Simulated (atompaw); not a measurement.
## Cutoff test, zirconium, PAW (atompaw)

atompaw 4.2.0.5 input, output lines left out:

```
Zr 40
LDA-PW scalarrelativistic loggrid 1500 logderivrange -2 5 176
5 5 4 0 0 0
5 0 1.75
5 1 0.25
4 2 2
0 0 0
c
c
c
c
v
c
c
c
v
c
v
2
3.00 2.45 2.60 2.50
y
0.75
n
y
0.5
n
y
4.05
n
custom rrkj gramschmidtortho sinc
3 -0.5 troulliermartins
3.00
3.00
3.00
3.00
3.00
3.00
```

The pseudo-atom Hamiltonian at the reference potential is diagonalised in spherical Bessel functions j_l(qr) that vanish at 20 bohr, with q² up to the cutoff. All-electron valence levels (Ry): 5s -0.3518, 5p -0.1258, 4d -0.2949.

Problem. How do the lowest levels (Ry) of each channel move with the cutoff, and are there ghosts?

Solution.

```json
{"cutoff (Ry)": "8", "s #1": "-0.8779", "s #2": "-0.3518", "s #3": "-0.0080", "p #1": "-1.2425", "p #2": "-0.1258", "p #3": "0.0358", "d #1": "-0.2813", "f #1": "0.0938", "Σ f·Δε (mRy)": "27.3"}
{"cutoff (Ry)": "10", "s #1": "-1.4301", "s #2": "-0.3518", "s #3": "-0.0080", "p #1": "-1.5007", "p #2": "-0.1258", "p #3": "0.0358", "d #1": "-0.2938", "f #1": "0.0938", "Σ f·Δε (mRy)": "2.3"}
{"cutoff (Ry)": "12", "s #1": "-1.7562", "s #2": "-0.3518", "s #3": "-0.0080", "p #1": "-1.6253", "p #2": "-0.1258", "p #3": "0.0358", "d #1": "-0.2947", "f #1": "0.0938", "Σ f·Δε (mRy)": "0.5"}
{"cutoff (Ry)": "15", "s #1": "-1.9175", "s #2": "-0.3518", "s #3": "-0.0080", "p #1": "-1.7012", "p #2": "-0.1258", "p #3": "0.0358", "d #1": "-0.2947", "f #1": "0.0938", "Σ f·Δε (mRy)": "0.4"}
{"cutoff (Ry)": "18", "s #1": "-1.9967", "s #2": "-0.3518", "s #3": "-0.0080", "p #1": "-1.7182", "p #2": "-0.1258", "p #3": "0.0358", "d #1": "-0.2949", "f #1": "0.0938", "Σ f·Δε (mRy)": "0.1"}
{"cutoff (Ry)": "400", "s #1": "-2.0109", "s #2": "-0.3518", "s #3": "-0.0080", "p #1": "-1.7262", "p #2": "-0.1258", "p #3": "0.0358", "d #1": "-0.2949", "f #1": "0.0938", "Σ f·Δε (mRy)": "0.0"}
```

Result: ghost states, extra bound levels that the all-electron valence spectrum of the same l lacks: s at -27.4 eV, p at -23.5 eV (a true bound ghost makes a file unfit for plane-wave use); 10 mRy is reached at 10 Ry and 1 mRy at 12 Ry.

Cost: the atompaw run behind this took 4.6 s on one thread (processor not recorded).
